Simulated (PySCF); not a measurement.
**NMR problem set**

[PySCF 2.14: geometry from GFN2-xTB; shielding tensors at PBE0/pcSseg-1 (GIAO); one conformer; no relativistic terms; rapidly exchanging positions averaged; no solvent]

δ = σ(ref) − σ, references computed at the same level: ¹H (σref 31.72) and ¹³C (σref 186.93) vs TMS. Splittings of carbon signals by F and P are missing where no couplings were computed. Where no couplings were computed, multiplicities follow the n + 1 count of equivalent neighbours, and m marks all less simple cases (inequivalent or close neighbours, rings, F or P nearby). Shifts are as computed. Against solution values, carbons near 30 ppm lie about +3 ppm off and those near 130 ppm about +5 ppm. Of 1211 compounds with measured shifts, 218 miss one by over three times the rms of a fit or turn the order of signals round; such compounds aren't used in these exercises.

Question: C7H11F. ¹H NMR (500 MHz, computed): δ 5.34 (m, 2H), 1.30 (s, 9H). ¹³C{¹H} NMR (computed): δ 107.3 (C), 81.5 (C), 73.9 (CH2), 32.5 (CH3), 28.0 (C). What is it?

Answer: `InChI=1S/C7H11F/c1-7(2,3)5-4-6-8/h6H2,1-3H3`. The formula gives 2 degrees of unsaturation (no ring in the answer). 5 carbon signals for 7 carbons: some carbons are equivalent by symmetry or fast rotation. Carbon types of the structure: 3 × C, 1 × CH2, 3 × CH3, which accounts for all hydrogens. δC 107.3, 81.5: alkyne carbon. δC 73.9: propargylic sp3 CH2 bonded to F; pulled downfield by the heteroatom. δC 32.5: methyl carbon; aliphatic region, no heteroatom directly attached. δC 28.0: propargylic quaternary sp3 carbon; aliphatic region, no heteroatom directly attached.

This is the structure that produced the data.

Question: C8H11FO. ¹H NMR (600 MHz, computed): δ 5.88 (m, 1H), 5.68 (m, 1H), 5.49 (m, 1H), 1.85 (m, 1H), 1.50 (s, 3H), 1.46 (s, 3H), 0.70 (m, 1H). ¹³C{¹H} NMR (computed): δ 171.5 (C), 142.0 (CH), 127.1 (CH2), 41.1 (C), 30.0 (C), 29.5 (CH2), 22.1 (CH3), 16.7 (CH3). What is it?

Answer: SMILES C=C[C@@]1(C)C[C@@]1(C)C(=O)F. The formula gives 3 degrees of unsaturation (1 ring in the answer). 8 carbon signals for 8 carbons: no two carbons are equivalent. Carbon types of the structure: 3 × C, 1 × CH, 2 × CH2, 2 × CH3, which accounts for all hydrogens. δC 171.5: carbonyl carbon. δC 142.0: alkene CH; as expected for a trigonal carbon in a double bond. δC 127.1: terminal =CH2 carbon; as expected for a trigonal carbon in a double bond. δC 22.1, 16.7: methyl carbon; a saturated carbon with 1 carbon neighbour and no heteroatom attached.

This is the structure that produced the data.

Of two timed runs behind this (PBE0/pcSseg-1 NMR shielding; inputs of 19 to 21 atoms), the shorter needed 31 s of wall time and the longer 2.2 min, on one thread of Arm Neoverse V2 (where recorded). Some hosts were shared, so the times are rough.
